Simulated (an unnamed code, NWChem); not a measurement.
## Ligand exchange: InH2Br + SiH(SiH3)Br2 → SiH3(InH2) + SiHBr3

Species: InH2Br `[Br][InH2]`, singlet; SiH(SiH3)Br2, singlet; SiH3(InH2), singlet; SiHBr3 `Br[SiH](Br)Br`, singlet. The partners trade Br for SiH3: In–Br and Si–SiH3 bonds give way to In–SiH3 and Si–Br.

Shapes, held fixed at every level: PBE0-D4/def2-TZVP. Programs: the unnamed code. Electronic energies: no zero-point or thermal term.

| level | kind | ΔE (kJ/mol) | less CCSD(T)/def2-TZVPP | core time (sum over the molecules) |
| --- | --- | --- | --- | --- |
| HF/def2-TZVPP | Hartree–Fock | +55.1 | +18.1 | – |
| B3LYP-D4/def2-TZVPP | global hybrid | +39.9 | +2.9 | 56 s |
| wB97M-V/def2-TZVPP | range-separated hybrid | +33.1 | -3.9 | 2.2 min |
| wB97X-V/def2-TZVPP | range-separated hybrid | +40.1 | +3.1 | 94 s |
| B2PLYP/def2-TZVPP | double hybrid | +39.2 | +2.2 | 66 s |
| MP2/def2-TZVPP | perturbation theory | +31.2 | -5.8 | – |
| CCSD(T)/def2-SVP | coupled cluster or CI | +43.0 | +6.0 | 81 s |
| CCSD(T)/def2-TZVPP | coupled cluster or CI | +37.0 | 0.0 | 17 min |

The highest level, CCSD(T)/def2-TZVPP, gives ΔE = +37.0 kJ/mol; the levels span +31.2 to +55.1. The column of differences is taken from that level and isn't an error. No measured value is set beside it here. For atoms past krypton def2 sets carry core potentials with scalar relativity. Relativity is left out for Br unless named. Correlated rows may include outer-core shells of Br, In, which these sets cover unevenly. Core time is wall time times threads, on shared x86 and Arm servers, and rough.

Time and hardware: 28 timed runs behind this (inputs of 4 to 8 atoms) needed 1.1 s to 3.1 min of wall time each (median 7 s), on 1 to 4 threads of various Intel Xeon processors (where recorded). Of these: B3LYP-D4/def2-TZVPP single point in the unnamed code (4 runs), 1.6 to 7 s each on 2 to 4 threads; PBE0-D4/def2-TZVP vibrational analysis in the unnamed code (3 runs), 12 s to 3.1 min each on 4 threads. This isn't a like-for-like benchmark. Some hosts were shared with other jobs. The unnamed code was a development build.
